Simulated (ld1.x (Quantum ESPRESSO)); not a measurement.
## Logarithmic derivatives: hydrogen (H), ultrasoft

```
Element                 : H
Generator               : ld1.x (Quantum ESPRESSO) 7.5
Type                    : ultrasoft
Functional              : PBEsol
Relativity              : scalar-relativistic
Frozen core             : none
Valence charge          : 1
Reference configuration : 1s1
Partial waves           : 1s (bound): rcut 0.95, rcutus 1.10 bohr; 1s channel at 0.45 Ry: rcut 0.95, rcutus 1.10 bohr; 2p channel at 0.3 Ry: rcut 0.90, rcutus 1.15 bohr; 2p channel at 2.95 Ry: rcut 0.90, rcutus 1.15 bohr
Local potential         : all-electron potential smoothed inside 0.85 bohr (lloc = -1)
Core correction         : none
Augmentation charge     : built from norm-conserving waves at rcut, not smoothed further
```

The phase is arctan(r·u′/u) with u = r·R(r), unwrapped; energies in Ry, scanned from -2 to 5 Ry. A pole is an energy at which the radial function vanishes at the test radius. The pseudo phase is shifted by a multiple of π to meet the all-electron one at the reference energy, and phase errors are pseudo minus all-electron; the curves can meet again beyond the range given. Levels narrower than the energy grid can be missing from the lists of poles.

```json
{"channel": "s", "radius (bohr)": "1.25", "reference energy (Ry)": "-0.47", "poles, all-electron": "2.85", "poles, pseudo": "2.85", "unbroken range about the reference energy with phases within 0.05 rad": "the whole range", "phase error 1 Ry above the reference energy (rad)": "-0.000"}
{"channel": "p", "radius (bohr)": "1.25", "reference energy (Ry)": "0.30", "poles, all-electron": "none", "poles, pseudo": "none", "unbroken range about the reference energy with phases within 0.05 rad": "the whole range", "phase error 1 Ry above the reference energy (rad)": "+0.000"}
```

Phases in the p channel:

```tsv
E (Ry)	all-electron	pseudo
-2.00	1.142	1.142
-1.52	1.115	1.115
-1.04	1.083	1.083
-0.56	1.044	1.044
-0.08	0.998	0.998
0.40	0.940	0.940
0.88	0.867	0.867
1.36	0.772	0.773
1.84	0.648	0.648
2.32	0.481	0.481
2.80	0.263	0.263
3.28	-0.007	-0.007
3.76	-0.301	-0.302
4.24	-0.575	-0.575
4.72	-0.798	-0.798
```

Timing: the calculation behind this took 0.3 s of wall time on one thread (processor not recorded).
